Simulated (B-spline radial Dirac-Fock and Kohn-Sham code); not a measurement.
## Auger decay of the L2 hole in Sg⁴⁺

System: seaborgium as Sg⁴⁺ in the configuration [Rn] 5f14 6d2 (predicted ground configuration).

These are calculated numbers from a B-spline atomic structure program; the model is one-electron (LDA, Dirac) transition rates at Dirac-Fock energies. Kinetic energies are configuration averages from the vacuum level; the two-hole energies are estimated from single-hole states.

```csv
transition,kinetic energy (eV),width (meV),share (%)
L2-L3M3,1315.4,184,3.2
L2-L3M4,2012.3,1190,21.0
L2-L3M5,2370.9,247,4.3
L2-L3N2,5524.6,289,5.1
L2-L3N4,6414.4,258,4.5
L2-M1M2,14648.8,193,3.4
L2-M2M2,15096.5,189,3.3
L2-M2M3,17014.0,388,6.8
L2-M2M5,18068.2,201,3.5
L2-M4M5,20682.8,410,7.2
```

Coster-Kronig rates are the weakest part of this model and often come out 1.5 to 2.5 times too large. The listed channels hold 62 % of the non-radiative rate. Summed by principal shells, of 5.68 eV in all: LMM 33.2 %, LLM 28.5 %, LMN 15.7 %, LLN 12.3 %, LMO 3.9 %, LLO 2.9 %.
